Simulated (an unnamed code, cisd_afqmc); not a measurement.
Species: Cu, charge 0, doublet.

Total energies in cc-pwCVTZ-DK, 19 correlated electrons, 5 frozen orbitals. Open shells are spin-unrestricted; no spin-orbit coupling. The -DK rows use spin-free X2C, correlate 3s3p of the metal (1s2s2p frozen) and give its partners the cc-pVXZ-DK valence sets. The Monte Carlo rows (phaseless AFQMC, CISD trial, step 0.005/hartree) carry one-sigma bars that omit the constraint's bias. Outlying blocks are dropped, and bars are widened where a walk drifts. Over all cases where full CI ran beside it in this data, AFQMC minus full CI had a median of +0.1 mEh and passed +0.4 mEh in a tenth of the cases. All rows are for the 3d10 4s1 (2S) ground state; HF alone wrongly puts a 3d9 4s2 determinant lower, at -1653.1658 Eh.

| method | program | energy (Eh) | minus AFQMC/CISD (mEh) |
|---|---|---|---|
| HF | unnamed code | -1653.15684 | 905.3 ± 0.5 |
| MP2 | unnamed code | -1654.16572 | -103.6 ± 0.5 |
| CCSD | unnamed code | -1654.03853 | 23.6 ± 0.5 |
| CCSD(T) | unnamed code | -1654.06642 | -4.3 ± 0.5 |
| AFQMC/CISD | cisd_afqmc | -1654.0622 ± 0.0005 | 0.0 |

The unnamed code is a program for electronic structure.
